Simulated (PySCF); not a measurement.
O₂, charge +1, doublet, at the geometry optimised at the base level (a state made from the parent by changing its charge; the spin is typed, not shown lowest). Base run: PySCF with PBE0/6-31G*, frequencies.

Here is a job for PySCF.
```python
from pyscf import gto, scf, dft
from pyscf.hessian import thermo

mol = gto.M(
    atom='''
O    -0.00000000   -0.00000000   -0.55583468
O     0.00000000    0.00000000    0.55583468
''',
    basis='6-31g*',
    charge=1,
    spin=1,
    verbose=3,
)

mf = dft.UKS(mol)
mf.xc = 'pbe0'
mf.kernel()
hess = mf.Hessian().kernel()
freq = thermo.harmonic_analysis(mf.mol, hess)
print('frequencies / cm-1', freq['freq_wavenumber'].round(1))
th = thermo.thermo(mf, freq['freq_au'], 298.15, 101325)
thermo.dump_thermo(mf.mol, th)
```

Each row names what was changed in the base input (with any setting that the change needs).

```tsv
change	lowest frequency (cm⁻¹, imaginary negative)	highest frequency (cm⁻¹)	ZPE (kcal/mol)	G - E (kcal/mol)	S (cal/mol/K)	symmetry number
base	2141	2141	3.06	-9.13	47.8	2
geometry = the start, not optimised at this level	2248	2248	3.21	-8.96	47.8	2
temperature (K) = 1500	2141	2141	3.06	-75.54	60.0	2
grids.level = 5	2141	2141	3.06	-9.13	47.8	2
pressure (Pa) = 1000	2141	2141	3.06	-11.87	57.0	2
geometry = optimised, then displaced by 0.05 Å	2881	2881	4.12	-7.99	47.6	2
basis, same geometry = cc-pVDZ	2075	2075	2.97	-9.23	47.8	2
basis, same geometry = STO-3G	2684	2684	3.84	-8.35	47.8	2
grids.level = 1	2123	2123	3.03	-9.16	47.8	2
```

Harmonic values, unscaled, for an ideal gas; the base geometry was optimised at the base level, and rows that don't name a geometry use it.

Open shells are given as the SCF converged; they aren't shown to be the lowest states, and a large step between rows can be another state.
